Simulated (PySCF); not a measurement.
Predicted microwave data (PySCF 2.14.0, PBE0-D3(BJ)/def2-SVP geometry optimisation, gas phase) for one isomer of C2H8SSi:

| Quantity | Value |
| --- | --- |
| Rotational constants | A = 14866, B = 1880, C = 1741 MHz |
| Dipole components | \|μa\| = 0.70 D, \|μb\| = 1.69 D, \|μc\| = 0.00 D |
| Inertial defect | -12.44 u·Å² |
| κ | -0.98 |

Question: Which structure is it? (One computed conformer of each.)
A. `[CH3:1][SiH2:2][S:3][CH3:4]` with C1–Si2–S3–C4 -179°
B. `[SiH3:1][CH2:2][CH2:3][SH:4]` with Si1–C2–C3–S4 -176°, C2–C3–S4–H -63°
C. `[CH3:1][S:2][CH2:3][SiH3:4]` with C1–S2–C3–Si4 179°

Answer: C. It is CSC[SiH3], a near-prolate asymmetric top, point group Cs. The candidates at the same level (rigid rotor, commonest isotopes):

```json
{"SMILES": "CSC[SiH3]", "A (MHz)": "14866", "B (MHz)": "1880", "C (MHz)": "1741", "μa (D)": "0.70", "μb (D)": "1.69", "μc (D)": "0.00", "Δ (u·Å²)": "-12.44", "point group": "Cs", "rotor": "near-prolate asymmetric top"}
{"SMILES": "[SiH3]CCS", "A (MHz)": "20905", "B (MHz)": "1430", "C (MHz)": "1393", "μa (D)": "0.77", "μb (D)": "0.36", "μc (D)": "0.75", "Δ (u·Å²)": "-14.80", "point group": "–", "rotor": "–"}
{"SMILES": "C[SiH2]SC", "A (MHz)": "10549", "B (MHz)": "2315", "C (MHz)": "1990", "μa (D)": "0.18", "μb (D)": "0.90", "μc (D)": "0.00", "Δ (u·Å²)": "-12.32", "point group": "Cs", "rotor": "near-prolate asymmetric top"}
```

`C[SiH2]SC` has A 29 % too low; `[SiH3]CCS` has A 41 % too high. In the right answer the mirror of this Cs structure is the ab plane, so μc vanishes by symmetry. No structure here is proved a minimum.

Cost: 3 timed runs behind this (PBE0-D3(BJ)/def2-SVP geometry optimisation; inputs of 12 atoms) needed 9.8 to 15 s of wall time each, on one thread of Intel Xeon Platinum 8488C or Intel Xeon Platinum 8559C (where recorded). Some hosts were shared with other jobs, which can slow a run.
